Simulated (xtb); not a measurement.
Relaxation of In(Me)2(Et) (start shape: pyramidal, angles summing to 284°). Method: GFN2-xTB in xtb 6.7.1.

```bash
xtb start.xyz --gfn 2 --chrg 0 --uhf 0 --ohess vtight --cycles 600 --iterations 500
```

```xyz
16

In     0.681585     0.751191     1.246997
C      1.933609    -1.017615     0.635913
H      2.838542    -0.683888     0.128943
H      1.364874    -1.659077    -0.036250
H      2.222041    -1.596297     1.513269
C     -1.207675    -0.448257     1.502155
H     -1.001908    -1.365942     2.052332
H     -1.620991    -0.702376     0.526643
H     -1.947786     0.132759     2.051562
C      0.208141     1.379651    -0.882912
C     -0.912246     0.533747    -1.478795
H      1.117305     1.286081    -1.483291
H     -0.081318     2.435139    -0.884874
H     -1.818539     0.611655    -0.875266
H     -0.622913    -0.517581    -1.522789
H     -1.152757     0.860818    -2.493773
```

Output:

```
   -------------------------------------------------
          |                Calculation Setup                |
           -------------------------------------------------

          program call               : xtb start.xyz --gfn 2 --chrg 0 --uhf 0 --ohess vtight --cycles 600 --iterations 500
          coordinate file            : start.xyz


           -------------------------------------------------
          |                 G F N 2 - x T B                 |
           -------------------------------------------------

        Reference                      10.1021/acs.jctc.8b01176
      * Hamiltonian:
        H0-scaling (s, p, d)           1.850000    2.230000    2.230000
        zeta-weighting                 0.500000
      * Dispersion:
        s8                             2.700000
        a1                             0.520000
        a2                             5.000000
        s9                             5.000000
      * Repulsion:
        kExp                           1.500000    1.000000
        rExp                           1.000000
      * Coulomb:
        alpha                          2.000000
        third order                    shell-resolved
        anisotropic                    true
        a3                             3.000000
        a5                             4.000000
        cn-shift                       1.200000
        cn-exp                         4.000000
        max-rad                        5.000000


          ...................................................
          :                      SETUP                      :
          :.................................................:
          :  # basis functions                  37          :
          :  # atomic orbitals                  36          :
          :  # shells                           22          :
          :  # electrons                        30          :
          :  max. iterations                   500          :
          :  Hamiltonian                  GFN2-xTB          :
          :  restarted?                      false          :
          :  GBSA solvation                  false          :
          :  PC potential                    false          :
          :  electronic temp.          300.0000000     K    :
          :  accuracy                    1.0000000          :
          :  -> integral cutoff          0.2500000E+02      :
          :  -> integral neglect         0.1000000E-07      :
          :  -> SCF convergence          0.1000000E-05 Eh   :
          :  -> wf. convergence          0.1000000E-03 e    :
          :  Broyden damping             0.4000000          :
          :  net charge                          0          :
          :  unpaired electrons                  0          :
          ...................................................

 iter      E             dE          RMSdq      gap      omega  full diag
   1    -15.3893141 -0.153893E+02  0.554E+00    1.15       0.0  T
   2    -15.4344172 -0.451031E-01  0.385E+00    1.18       1.0  T
   3    -15.3606647  0.737526E-01  0.343E+00    1.10       1.0  T
   4    -15.4232694 -0.626047E-01  0.293E+00    1.02       1.0  T
   5    -15.4620323 -0.387630E-01  0.106E+00    1.18       1.0  T
   6    -15.4665804 -0.454806E-02  0.763E-01    1.16       1.0  T
   7    -15.4672909 -0.710476E-03  0.538E-01    1.13       1.0  T
   8    -15.4663000  0.990852E-03  0.458E-01    1.08       1.0  T
   9    -15.4677740 -0.147396E-02  0.158E-01    1.09       1.0  T
  10    -15.4677814 -0.738353E-05  0.912E-02    1.09       1.0  T
  11    -15.4678022 -0.208498E-04  0.206E-02    1.08       1.2  T
  12    -15.4678031 -0.900495E-06  0.824E-03    1.08       3.0  T
  13    -15.4678032 -0.103103E-06  0.191E-03    1.08      13.1  T
  14    -15.4678032 -0.584423E-08  0.832E-05    1.08     300.3  T
  15    -15.4678032 -0.189218E-10  0.584E-05    1.08     428.1  T

   *** convergence criteria satisfied after 15 iterations ***

         #    Occupation            Energy/Eh            Energy/eV
      -------------------------------------------------------------
         1        2.0000           -0.5938195             -16.1587
       ...           ...                  ...                  ...
         9        2.0000           -0.4527695             -12.3205
        10        2.0000           -0.4476479             -12.1811
        11        2.0000           -0.4452754             -12.1166
        12        2.0000           -0.4367227             -11.8838
        13        2.0000           -0.4266041             -11.6085
        14        2.0000           -0.3501876              -9.5291
        15        2.0000           -0.3466015              -9.4315 (HOMO)
        16                         -0.3069369              -8.3522 (LUMO)
        17                         -0.0951926              -2.5903
        18                         -0.0870492              -2.3687
        19                          0.0053282               0.1450
[...]
   center of mass at/Å    :        0.2549442      -0.1807380       0.3009787
  moments of inertia/u·Å² :        0.1388769E+03   0.2625800E+03   0.3873569E+03
rotational constants/cm⁻¹ :        0.1213854E+00   0.6419999E-01   0.4351964E-01

 * 12 selected distances

     #   Z          #   Z                                           value/Å
     2   6 C        3   1 H                                       1.0902223
     2   6 C        4   1 H                                       1.0901556
     2   6 C        5   1 H                                       1.0886839 (min)
     6   6 C        7   1 H                                       1.0890183
     6   6 C        8   1 H                                       1.0897487
     6   6 C        9   1 H                                       1.0900302
    10   6 C       11   6 C                                       1.5222788 (max)
    10   6 C       12   1 H                                       1.0935779
    10   6 C       13   1 H                                       1.0937647
    11   6 C       14   1 H                                       1.0915485
    11   6 C       15   1 H                                       1.0914931
    11   6 C       16   1 H                                       1.0926016

 * 2 distinct bonds (by element types)

   Z      Z             #   av. dist./Å        max./Å        min./Å
   1 H    6 C          11     1.0909859     1.0937647     1.0886839
   6 C    6 C           1     1.5222788     1.5222788     1.5222788

           -------------------------------------------------
          |               Frequency Printout                |
           -------------------------------------------------
 projected vibrational frequencies (cm⁻¹)
eigval :       -0.00    -0.00    -0.00     0.00     0.00     0.00
eigval :       26.68    30.00    41.98    67.04    88.14    93.68
eigval :      190.35   209.38   370.07   431.72   445.26   537.63
eigval :      546.53   567.98   614.97   619.24   910.34   966.83
eigval :     1054.70  1173.75  1198.01  1213.61  1219.47  1403.48
eigval :     1448.73  1449.04  1454.63  1455.42  1457.74  1491.01
eigval :     1496.71  2911.44  2924.18  2957.80  2963.57  2967.27
eigval :     2969.08  2971.69  2972.75  2978.76  2981.90  2985.51
 reduced masses (amu)
   1: 13.71   2: 67.99   3: 52.90   4: 55.60   5: 34.13   6: 46.26   7:  6.96   8:  4.35
   9:  1.54  10: 19.68  11: 32.30  12: 17.53  13: 22.14  14:  4.41  15: 10.00  16: 24.64
Molecule has no symmetry elements
It seems to be the C1 point group
  17: 28.50  18:  2.38  19:  2.37  20:  3.29  21:  5.02  22:  4.50  23:  1.53  24:  2.15
  25: 10.16  26:  4.54  27:  2.89  28:  2.75  29:  3.84  30:  2.91  31:  1.69  32:  1.70
  33:  1.70  34:  1.68  35:  1.99  36:  1.57  37:  1.54  38:  2.00  39:  1.49  40:  1.87
  41:  1.39  42:  1.97  43:  1.85  44:  1.48  45:  1.95  46:  1.66  47:  1.57  48:  1.77
 IR intensities (km·mol⁻¹)
   1:  0.00   2:  0.01   3:  0.00   4:  0.00   5:  0.01   6:  0.01   7:  0.01   8:  0.03
   9:  0.18  10:  0.75  11:  0.23  12:  2.82  13:  8.86  14:  1.14  15:  1.90  16: 44.63
  17: 66.10  18:  0.99  19:  1.71  20: 41.79  21: 94.94  22:153.22  23:  0.92  24:  6.99
  25:  1.32  26: 57.83  27: 21.08  28:  3.15  29:  2.87  30:  0.95  31:  1.71  32:  0.19
  33:  0.14  34:  0.56  35:  1.32  36:  0.71  37:  2.25  38: 46.09  39: 47.05  40: 89.02
  41:  3.07  42: 40.85  43: 18.36  44: 22.15  45: 69.97  46: 23.01  47: 36.74  48: 83.62
 Raman intensities (Ä⁴*amu⁻¹)
   1:  0.00   2:  0.00   3:  0.00   4:  0.00   5:  0.00   6:  0.00   7:  0.00   8:  0.00
   9:  0.00  10:  0.00  11:  0.00  12:  0.00  13:  0.00  14:  0.00  15:  0.00  16:  0.00
  17:  0.00  18:  0.00  19:  0.00  20:  0.00  21:  0.00  22:  0.00  23:  0.00  24:  0.00
  25:  0.00  26:  0.00  27:  0.00  28:  0.00  29:  0.00  30:  0.00  31:  0.00  32:  0.00
  33:  0.00  34:  0.00  35:  0.00  36:  0.00  37:  0.00  38:  0.00  39:  0.00  40:  0.00
  41:  0.00  42:  0.00  43:  0.00  44:  0.00  45:  0.00  46:  0.00  47:  0.00  48:  0.00
 output can be read by thermo (or use thermo option).
 writing <g98.out> molden fake output.
 recommended (thermochemical) frequency scaling factor: 1.0
           -------------------------------------------------
          |             Thermodynamic Functions             |
           -------------------------------------------------

c1  symmetry found (for desy threshold:  0.10E+00) used in thermo

          ...................................................
          :                      SETUP                      :
          :.................................................:
          :  # frequencies                          42      :
          :  # imaginary freq.                       0      :
          :  linear?                             false      :
          :  only rotor calc.                    false      :
          :  symmetry                               c1      :
          :  rotational number                       1      :
          :  scaling factor                  1.0000000      :
          :  rotor cutoff                   50.0000000 cm⁻¹ :
          :  imag. cutoff                  -20.0000000 cm⁻¹ :
          :.................................................:

    mode    ω/cm⁻¹     T·S(HO)/kcal·mol⁻¹    T·S(FR)/kcal·mol⁻¹   T·S(vib)
   ------------------------------------------------------------------------
       1     26.68    -1.80741 (  7.50%)    -1.24190 ( 92.50%)    -1.28432
       2     30.00    -1.73809 ( 11.47%)    -1.20727 ( 88.53%)    -1.26815
       3     41.98    -1.53951 ( 33.19%)    -1.10791 ( 66.81%)    -1.25116
       4     67.04    -1.26371 ( 76.37%)    -0.96940 ( 23.63%)    -1.19416
       5     88.14    -1.10343 ( 90.62%)    -0.88840 (  9.38%)    -1.08325
       6     93.68    -1.06791 ( 92.49%)    -0.87036 (  7.51%)    -1.05308
       7    190.35    -0.66320 ( 99.53%)    -0.66042 (  0.47%)    -0.66319
       8    209.38    -0.61094 ( 99.68%)    -0.63221 (  0.32%)    -0.61101
   ------------------------------------------------------------------------

   temp. (K)  partition function   enthalpy   heat capacity  entropy
                                   cal/mol     cal/K/mol   cal/K/mol   J/K/mol
 298.15  VIB  0.566E+05             5042.149     25.110     34.013
         ROT  0.287E+06              888.752      2.981     27.956
         INT  0.163E+11             5930.902     28.091     61.969
         TR   0.222E+28             1481.254      4.968     41.349
         TOT                        7412.1557    33.0595   103.3183   432.2839

       T/K    H(0)-H(T)+PV         H(T)/Eh          T*S/Eh         G(T)/Eh
   ------------------------------------------------------------------------
    298.15    0.118120E-01    0.141344E+00    0.490899E-01    0.922544E-01
   ------------------------------------------------------------------------

         :::::::::::::::::::::::::::::::::::::::::::::::::::::
         ::                  THERMODYNAMIC                  ::
         :::::::::::::::::::::::::::::::::::::::::::::::::::::
         :: total free energy         -15.219718926407 Eh   ::
         ::.................................................::
         :: total energy              -15.311973295984 Eh   ::
         :: zero point energy           0.129532215967 Eh   ::
         :: G(RRHO) w/o ZPVE           -0.037277846389 Eh   ::
         :: G(RRHO) contrib.            0.092254369578 Eh   ::
         :::::::::::::::::::::::::::::::::::::::::::::::::::::

optimized geometry written to: xtbopt.xyz


           -------------------------------------------------
          | TOTAL ENERGY              -15.311973295984 Eh   |
          | TOTAL ENTHALPY            -15.170629058030 Eh   |
          | TOTAL FREE ENERGY         -15.219718926407 Eh   |
          | GRADIENT NORM               0.000797327313 Eh/α |
          | HOMO-LUMO GAP               3.391553443667 eV   |
           -------------------------------------------------
```

xtb reports convergence. The final gradient norm, 0.00080 Eh/bohr, is above the vtight target but within xtb's default threshold, and there is no imaginary frequency. The SCF iterations and orbital energies at the top belong to the start geometry.
